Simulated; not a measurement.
Steps of a relaxation of C₂H₅FNSi (`C=C[Si](N)F`) radical with UKS PBE0-D4/def2-TZVP.

```sh
$ dft run in.yaml --threads 2 --pin off --events-out ev --progress --plain --max-ram 20480MiB --backend cuda --devices 0, --max-vram 18GiB
```

```yaml
crystal:
  periodic: [false, false, false]
  atoms:
    - {symbol: C, position_ang: [-1.172270, 1.365520, 0.175330]}
    - {symbol: C, position_ang: [-1.180280, 0.074300, -0.162690]}
    - {symbol: Si, position_ang: [0.181750, -1.133860, 0.199870]}
    - {symbol: N, position_ang: [1.839150, -0.722280, 0.296190]}
    - {symbol: F, position_ang: [0.176910, -2.271640, -0.965680]}
    - {symbol: H, position_ang: [-0.294450, 1.847930, 0.573150]}
    - {symbol: H, position_ang: [-2.033140, 1.998450, 0.032390]}
    - {symbol: H, position_ang: [-2.104780, -0.349690, -0.536430]}
    - {symbol: H, position_ang: [2.424940, -0.813330, -0.521470]}
    - {symbol: H, position_ang: [2.162170, 0.004600, 0.909330]}
basis:
  gaussian: {orbitals: def2-TZVP}
magnetization: {spin_polarized: true, initial_magnetization: 1}
hamiltonian: {xc: pbe0, dispersion: d4}
relax: {f_tol: 0.005, max_steps: 150}
```

Positions (Å) and forces (eV/Å) along the path, 15 of 29 steps:

```xyz
10
step=1 energy=-14233.4175 eV
C    -1.172    1.366    0.175    0.075   -0.274   -0.212
C    -1.180    0.074   -0.163    0.325    0.145    0.093
Si    0.182   -1.134    0.200    0.079   -0.787   -0.297
N     1.839   -0.722    0.296   -0.291    0.296   -0.157
F     0.177   -2.272   -0.966   -0.120    0.471    0.388
H    -0.294    1.848    0.573    0.260    0.132    0.132
H    -2.033    1.998    0.032   -0.244    0.145    0.013
H    -2.105   -0.350   -0.536   -0.141   -0.131   -0.099
H     2.425   -0.813   -0.521   -0.023   -0.018    0.010
H     2.162    0.005    0.909    0.081    0.022    0.128
10
step=6 energy=-14233.4985 eV
C    -1.068    1.306    0.111    0.028    0.109    0.026
C    -1.206    0.002   -0.120   -0.052   -0.108    0.035
Si    0.156   -1.219    0.187   -0.018    0.039    0.076
N     1.733   -0.578    0.278    0.026    0.184    0.089
F     0.153   -2.251   -1.044    0.072   -0.014   -0.031
H    -0.114    1.734    0.415   -0.070   -0.031   -0.062
H    -1.896    2.003    0.006    0.029   -0.009    0.009
H    -2.189   -0.387   -0.393    0.084    0.046    0.001
H     2.350   -0.543   -0.519   -0.020   -0.008    0.074
H     2.081   -0.067    1.078   -0.080   -0.209   -0.217
10
step=8 energy=-14233.5154 eV
C    -1.062    1.299    0.079    0.179    0.059    0.008
C    -1.229   -0.011   -0.093   -0.139   -0.088   -0.007
Si    0.155   -1.217    0.161   -0.072    0.036    0.187
N     1.691   -0.492    0.275   -0.190    0.119    0.331
F     0.201   -2.206   -1.102    0.025   -0.039   -0.113
H    -0.074    1.714    0.287   -0.157   -0.032   -0.033
H    -1.882    2.008    0.010   -0.009   -0.013    0.006
H    -2.230   -0.403   -0.283    0.105    0.068    0.004
H     2.345   -0.516   -0.481    0.281   -0.011   -0.196
H     2.085   -0.176    1.147   -0.022   -0.098   -0.186
10
step=10 energy=-14233.5064 eV rejected
C    -1.097    1.306    0.102   -0.019    0.066   -0.547
C    -1.244   -0.009   -0.059    0.028    0.099    0.178
Si    0.162   -1.190    0.163    0.057   -0.116   -0.043
N     1.685   -0.407    0.264    0.675   -0.121   -0.331
F     0.241   -2.126   -1.148   -0.034    0.045    0.060
H    -0.114    1.745    0.232    0.062    0.030    0.180
H    -1.922    2.004   -0.038    0.018   -0.096    0.214
H    -2.237   -0.410   -0.228   -0.109   -0.059   -0.043
H     2.388   -0.642   -0.445   -0.523    0.155    0.437
H     2.137   -0.271    1.158   -0.155   -0.002   -0.104
10
step=11 energy=-14233.5279 eV
C    -1.073    1.303    0.072   -0.033   -0.019    0.030
C    -1.234   -0.012   -0.073    0.006    0.014    0.014
Si    0.161   -1.210    0.165   -0.027    0.078   -0.049
N     1.680   -0.424    0.257    0.042   -0.018   -0.012
F     0.223   -2.166   -1.128    0.012    0.002    0.012
H    -0.097    1.738    0.266    0.037   -0.020   -0.007
H    -1.905    1.998    0.002   -0.013   -0.004   -0.022
H    -2.235   -0.401   -0.256    0.004   -0.017    0.008
H     2.377   -0.605   -0.451   -0.032   -0.008    0.038
H     2.102   -0.221    1.148    0.004   -0.008   -0.011
10
step=13 energy=-14233.5290 eV
C    -1.082    1.308    0.072   -0.004    0.004   -0.025
C    -1.239   -0.008   -0.070    0.013    0.000    0.004
Si    0.164   -1.197    0.158   -0.018   -0.005   -0.003
N     1.687   -0.420    0.258    0.014   -0.002   -0.014
F     0.231   -2.149   -1.139    0.004    0.002   -0.004
H    -0.102    1.743    0.242    0.002    0.002    0.019
H    -1.918    1.999    0.005    0.004   -0.001   -0.001
H    -2.237   -0.407   -0.240   -0.007   -0.006    0.012
H     2.386   -0.631   -0.439   -0.005   -0.003    0.003
H     2.109   -0.236    1.153   -0.003    0.008    0.009
10
step=14 energy=-14233.5292 eV
C    -1.082    1.308    0.070   -0.001    0.000   -0.004
C    -1.238   -0.008   -0.070    0.001    0.000    0.011
Si    0.163   -1.198    0.158   -0.007   -0.004   -0.006
N     1.687   -0.420    0.256    0.014   -0.002   -0.004
F     0.232   -2.148   -1.140    0.002    0.000   -0.003
H    -0.102    1.742    0.247   -0.001    0.001    0.001
H    -1.917    1.999    0.003    0.002    0.000    0.000
H    -2.236   -0.408   -0.238   -0.005    0.000   -0.001
H     2.386   -0.634   -0.438   -0.002   -0.003    0.002
H     2.107   -0.233    1.152   -0.002    0.008    0.004
10
step=17 energy=-14233.5281 eV rejected
C    -1.081    1.308    0.069    0.017   -0.002    0.011
C    -1.239   -0.009   -0.050   -0.015   -0.048    0.007
Si    0.165   -1.211    0.124   -0.010    0.008   -0.053
N     1.689   -0.435    0.238    0.267    0.016    0.065
F     0.253   -2.099   -1.216   -0.007   -0.013    0.012
H    -0.098    1.751    0.199   -0.015    0.001   -0.010
H    -1.925    1.993    0.029    0.017    0.011    0.006
H    -2.244   -0.411   -0.170    0.024    0.011   -0.003
H     2.442   -0.754   -0.365   -0.230    0.098    0.218
H     2.037   -0.132    1.140   -0.048   -0.083   -0.254
10
step=18 energy=-14233.5297 eV
C    -1.080    1.306    0.071    0.002    0.000   -0.005
C    -1.241   -0.011   -0.057   -0.014    0.033   -0.018
Si    0.164   -1.201    0.134    0.005   -0.065    0.055
N     1.686   -0.417    0.245   -0.011   -0.004   -0.018
F     0.247   -2.122   -1.184    0.005    0.021   -0.002
H    -0.097    1.744    0.224   -0.025   -0.026   -0.020
H    -1.916    1.998    0.014   -0.005   -0.001    0.022
H    -2.243   -0.414   -0.197    0.023    0.031   -0.007
H     2.410   -0.706   -0.395    0.025    0.008    0.002
H     2.069   -0.176    1.145   -0.004    0.003   -0.009
10
step=20 energy=-14233.5298 eV rejected
C    -1.070    1.301    0.061   -0.032    0.033    0.128
C    -1.241   -0.015   -0.057   -0.033    0.003   -0.032
Si    0.162   -1.212    0.113   -0.001   -0.047   -0.057
N     1.678   -0.419    0.234    0.095   -0.003    0.017
F     0.262   -2.107   -1.223    0.007    0.010    0.029
H    -0.081    1.737    0.179   -0.019   -0.020   -0.027
H    -1.909    1.994    0.064    0.030   -0.010   -0.066
H    -2.250   -0.411   -0.163    0.029    0.020    0.019
H     2.436   -0.756   -0.342   -0.063    0.030    0.057
H     2.015   -0.112    1.134   -0.014   -0.016   -0.070
10
step=23 energy=-14233.5312 eV
C    -1.070    1.300    0.070    0.006    0.000    0.015
C    -1.242   -0.016   -0.051   -0.006   -0.004   -0.009
Si    0.161   -1.217    0.109   -0.007   -0.008   -0.004
N     1.676   -0.421    0.233    0.034   -0.002   -0.001
F     0.265   -2.106   -1.229   -0.004    0.012    0.007
H    -0.079    1.731    0.183   -0.009   -0.004   -0.005
H    -1.905    1.996    0.051    0.004   -0.001   -0.005
H    -2.252   -0.408   -0.157    0.012    0.002    0.002
H     2.437   -0.757   -0.339   -0.026    0.013    0.030
H     2.009   -0.102    1.130   -0.003   -0.007   -0.029
10
step=25 energy=-14233.5313 eV
C    -1.067    1.298    0.072   -0.003    0.001   -0.003
C    -1.243   -0.018   -0.049    0.004   -0.002    0.007
Si    0.161   -1.220    0.104   -0.001    0.002   -0.011
N     1.674   -0.421    0.229    0.019    0.005    0.013
F     0.267   -2.100   -1.240   -0.001   -0.001    0.002
H    -0.076    1.728    0.177    0.001    0.003    0.001
H    -1.901    1.995    0.057    0.003   -0.001    0.001
H    -2.253   -0.408   -0.149   -0.001   -0.003   -0.001
H     2.443   -0.771   -0.323   -0.016    0.003    0.011
H     1.995   -0.082    1.122   -0.005   -0.007   -0.020
10
step=27 energy=-14233.5314 eV
C    -1.066    1.297    0.073   -0.004   -0.003    0.001
C    -1.242   -0.019   -0.048    0.008    0.005    0.006
Si    0.161   -1.222    0.098    0.001    0.001   -0.002
N     1.674   -0.421    0.225    0.003    0.004    0.003
F     0.268   -2.096   -1.248    0.001   -0.004   -0.001
H    -0.074    1.727    0.174    0.003    0.003   -0.003
H    -1.899    1.994    0.061   -0.001    0.000    0.001
H    -2.253   -0.409   -0.143   -0.005   -0.001   -0.004
H     2.448   -0.785   -0.309   -0.003   -0.001    0.000
H     1.985   -0.065    1.115   -0.003   -0.002   -0.002
10
step=28 energy=-14233.5314 eV
C    -1.066    1.297    0.073   -0.001   -0.004   -0.006
C    -1.242   -0.018   -0.047    0.004    0.006    0.001
Si    0.161   -1.222    0.098    0.001   -0.001    0.002
N     1.674   -0.421    0.225   -0.003    0.001   -0.004
F     0.268   -2.097   -1.249    0.002   -0.002   -0.001
H    -0.075    1.728    0.173    0.000    0.000    0.003
H    -1.900    1.994    0.062   -0.002    0.000    0.002
H    -2.253   -0.410   -0.143   -0.003    0.001    0.001
H     2.449   -0.787   -0.308    0.002   -0.001   -0.002
H     1.985   -0.065    1.115    0.000    0.000    0.005
10
step=29 energy=-14233.5314 eV
C    -1.066    1.297    0.073   -0.001   -0.002    0.005
C    -1.242   -0.018   -0.048    0.003    0.002   -0.002
Si    0.161   -1.222    0.098   -0.001    0.000   -0.001
N     1.674   -0.421    0.225    0.000    0.002   -0.002
F     0.268   -2.097   -1.248    0.001   -0.002   -0.001
H    -0.075    1.728    0.173    0.000    0.000    0.000
H    -1.900    1.994    0.064    0.000    0.000   -0.003
H    -2.253   -0.409   -0.143   -0.002    0.000    0.002
H     2.449   -0.787   -0.307    0.000   -0.001   -0.001
H     1.984   -0.065    1.115   -0.001    0.000    0.003
```

Hardware: 2 threads of an AMD EPYC 7R13 on a shared host and a share of an NVIDIA H100 80 GB. Wall time 31 s, peak host memory 0.88 GiB.
